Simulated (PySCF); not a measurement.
CH₄Cd (SMILES [CH3][CdH]), singlet, geometry from GFN2-xTB (such geometries of metal compounds can be far from the true shape) (core potentials on Cd), atoms displaced at random by about 0.08 Å a coordinate.

Input for PySCF:
```python
from pyscf import gto, scf, dft

mol = gto.M(
    atom='''
Cd   -0.415471   -0.069931   -0.122384
H    -1.917851   -0.904331   -0.345696
C     1.659309    0.892230    0.257312
H     2.033503    0.572048    1.158187
H     1.542101    1.978746    0.076862
H     2.332948    0.575889   -0.540724
''',
    basis='def2-svp',
    ecp={'Cd': 'def2-svp'},
    charge=0,
    spin=0,
    verbose=4,
)

mf = dft.RKS(mol)
mf.xc = 'r2scan'
mf.kernel()
g = mf.nuc_grad_method()
grad = g.kernel()
```

**Question.** What does this run give for the nuclear repulsion energy, HOMO-LUMO gap, Mulliken (on the basis functions themselves) charges in atom order, dipole moment?

**Answer.** 
nuclear repulsion energy: 55.5692 Eh
HOMO-LUMO gap: 5.22 eV
Mulliken (on the basis functions themselves) charges in atom order: Cd1 0.40, H2 -0.16, C3 -0.41, H4 0.06, H5 0.06, H6 0.05
dipole moment: 0.42 D

**Question.** Roughly what does it cost on one core?

**Answer.** roughly 16 core-seconds.
